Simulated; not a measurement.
The numbers below are computed, except where a source is named.
The promethium ion Pm2+, 59 electrons, occupied as [Xe] 4f5.

Code: a radial shooting solver on a logarithmic mesh with Libxc functionals. Model: scalar-relativistic Kohn-Sham, PBEsol, spin-polarised, spherical densities, finite nucleus; open shells are filled with parallel spins first (spin-orbit coupling, left out, can overturn this in heavy ions); Fermi nuclear charge, rms radius 4.962 fm.

Energy parts (Ry):
| part | energy |
|---|---|
| total | -20031.8302 |
| kinetic | 21361.9129 |
| electron-nucleus | -48658.8148 |
| Hartree | 7714.9177 |
| exchange-correlation | -449.8460 |

Orbitals (lengths in bohr, moments of r in powers of bohr; r(90%) holds 90 % of the orbital's charge):
| orbital | occ. | eigenvalue (Ry) | <1/r> | r(90%) |
|---|---|---|---|---|
| 1s down | 1 | -3308.222 | 67.39 | 0.0419 |
| 1s up | 1 | -3308.222 | 67.39 | 0.0419 |
| 2s up | 1 | -538.6737 | 15.59 | 0.153 |
| 2s down | 1 | -538.6717 | 15.59 | 0.153 |
| 2p up | 3 | -481.2571 | 14.66 | 0.142 |
| 2p down | 3 | -481.2559 | 14.66 | 0.142 |
| 3s up | 1 | -118.2008 | 5.690 | 0.382 |
| 3s down | 1 | -118.0926 | 5.694 | 0.382 |
| 3p up | 3 | -100.1680 | 5.371 | 0.388 |
| 3p down | 3 | -100.0605 | 5.375 | 0.387 |
| 3d up | 5 | -75.41378 | 5.098 | 0.369 |
| 3d down | 5 | -75.33048 | 5.102 | 0.368 |
| 4s up | 1 | -24.33334 | 2.386 | 0.852 |
| 4s down | 1 | -24.05794 | 2.387 | 0.852 |
| 4p up | 3 | -18.41686 | 2.197 | 0.914 |
| 4p down | 3 | -18.14051 | 2.197 | 0.914 |
| 4d up | 5 | -10.05920 | 1.923 | 1.04 |
| 4d down | 5 | -9.78215 | 1.923 | 1.04 |
| 5s up | 1 | -4.10950 | 0.9246 | 2.06 |
| 5s down | 1 | -3.94070 | 0.9101 | 2.09 |
| 5p up | 3 | -2.67794 | 0.7824 | 2.44 |
| 5p down | 3 | -2.54915 | 0.7657 | 2.49 |
| 4f up | 5 | -1.19936 | 1.324 | 1.78 |
| 5d up | 0 | -1.01776 | 0.5078 | 3.87 |
| 6s up | 0 | -0.99851 | 0.3536 | 5.13 |
| 6s down | 0 | -0.96299 | 0.3489 | 5.20 |
| 4f down | 0 | -0.95984 | 1.279 | 1.95 |
| 5d down | 0 | -0.95797 | 0.4892 | 4.00 |
| 6p up | 0 | -0.71247 | 0.2887 | 6.28 |

The highest occupied level is 4f up at -16.318 eV. The electron density at the nucleus is 5.131e+05 e/bohr^3 (large components only). Summed over all electrons, <r^2> = 41.20 bohr^2, which gives a Langevin (diamagnetic) susceptibility term of -32.6 x 10^-6 cm^3/mol. The spin density at the nucleus is 0.359 e/bohr^3 (1s 0.011, 2s -0.468, 3s -8.149, 4s -0.137, 5s 9.102). Spin moment in Bohr magnetons: 5. For comparison, the ionisation energy in NIST's Atomic Spectra Database is 22.4 eV (semi-empirical). In exact Kohn-Sham theory the highest level is minus the ionisation energy, but local and semilocal functionals leave it too shallow, through self-interaction and a potential that decays too fast; potentials with the right tail come closer. The density falls to 0.001 e/bohr^3 at r = 3.55 bohr.

The calculation behind this took 0.26 s on one thread (processor not recorded).
